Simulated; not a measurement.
Reactions of CH₈AlBOSi, SMILES `BCO[SiH2][AlH2]`.

Computed with an electronic-structure code on PBE0-D4/def2-TZVP structures; ΔE is electronic, products minus reactants. CCSD(T)/CBS is the MP2 limit (def2-TZVPP, def2-QZVPP) plus CCSD(T) − MP2 in def2-TZVPP, frozen cores. This one scheme is used for every species. Functionals use def2-TZVPP. For Se outer-core shells are correlated without core-valence functions, which leaves a few kJ/mol of doubt a bond. Scalar relativity is left out up to krypton. One conformer a species, not always the lowest. Close contacts that the SMILES don't draw, and that count in the energies: O···B 1.68 Å in `BCO`; H···Al 1.82 Å in `[AlH2][SiH2][O][AlH][SiH3]`.

| reaction | r2SCAN-D4 (kcal/mol) | CCSD(T)/CBS(def2) (kcal/mol) |
| --- | --- | --- |
| `BCO[SiH2][AlH2]` + `C[BH][AlH2]` → `C[BH][AlH][AlH2]` + `BCO[SiH3]` | -5.1 | -5.1 |
| `BCO[SiH2][AlH2]` + `[OH][AlH2]` → `[AlH2][O][SiH2][AlH2]` + `BCO` | -6.3 | -5.6 |
| `BCO[SiH2][AlH2]` + `[SiH3][SeH]` → `[AlH2][Se][SiH3]` + `BCO[SiH3]` | -34.6 | -35.6 |
| `BCO[SiH2][AlH2]` + `N=C([SiH3])S` → `BSC(=N)[SiH3]` + `CO[SiH2][AlH2]` | -24.5 | -25.1 |
| `BCO[SiH2][AlH2]` + H₂S → `[AlH2][SiH2]S` + `BCO` | 2.0 | 3.4 |
| `BCO[SiH2][AlH2]` + `N[SiH]([SiH3])S` → `BN[SiH]([SiH3])S` + `CO[SiH2][AlH2]` | -35.2 | -36.1 |
| `BCO[SiH2][AlH2]` + H₂ → `CO[SiH2][AlH2]` + BH₃ | -2.3 | -4.6 |
| `BCO[SiH2][AlH2]` + H₂ → `BCO[SiH3]` + `[AlH3]` | -5.2 | -6.8 |
| `BCO[SiH2][AlH2]` + `[OH][AlH][SiH3]` → `[AlH2][SiH2][O][AlH][SiH3]` + `BCO` | -23.2 | -18.4 |
| `BCO[SiH2][AlH2]` + silanol → `[AlH2][SiH2]O[SiH3]` + `BCO` | -5.6 | -5.2 |

Largest T1 diagnostic: 0.015, for `BSC(=N)[SiH3]`.

Wall-clock times of runs on species here (2 to 13 atoms): PBE0-D4/def2-TZVPP single point (23 runs), 0.05 to 7 s each on 2 to 4 threads; CCSD(T)/def2-QZVPP single point (5 runs), 0.15 to 30 s each on 2 threads; PBE0-D4/def2-TZVP relaxation (23 runs), 0.15 to 90 s each on 2 to 4 threads; PBE0-D4/def2-TZVP vibrational analysis (19 runs), 0.15 s to 5.3 min each on 2 to 4 threads. They ran on various AMD EPYC, Arm Neoverse and Intel Xeon processors (where recorded). Some hosts were shared, so the times are rough. The program was a development build.
